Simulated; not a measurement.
`O[AsH][SiH3]` + `CO[SiH](C)O` → `CO[AsH][SiH3]` + `C[SiH](O)O`  (redistribution)

Program: an electronic-structure code. Geometries: PBE0-D4/def2-TZVP. ΔE: electronic, gas phase. CCSD(T)/CBS is the MP2 limit (def2-TZVPP, def2-QZVPP) plus CCSD(T) − MP2 in def2-TZVPP, frozen cores. For As outer-core shells are correlated without core-valence functions, which leaves a few kJ/mol of doubt a bond. Scalar relativity is left out up to krypton. One conformer a species, not always the lowest.

```json
{"level": "MP2/def2-TZVPP", "ΔE (kJ/mol)": "-8.3"}
{"level": "HF/CBS(def2)", "ΔE (kJ/mol)": "-2.1"}
```

(1) What does CCSD(T)/CBS give? (Best estimate.)

Largest T1 diagnostic among the species: 0.012.

Results:

(1) The calculation gave: -6.3 kJ/mol. The listed levels differ from it by -2.0, 4.2 kJ/mol.

In def2-TZVPP, CCSD(T) changes the Hartree–Fock value by −3.7 kJ/mol (the triples alone add −0.8 kJ/mol) and MP2 changes it by −5.6 kJ/mol.

CCSD(T)/CBS has its own doubt, a few kJ/mol and more with outer-core shells, so smaller differences from it don't rank the levels.

Wall-clock times of runs on species here: PBE0-D4/def2-TZVP vibrational analysis (3 runs), 1.9 to 13 min each. They ran on 2 threads of Arm Neoverse V1 (where recorded). Some shared hosts; development build.
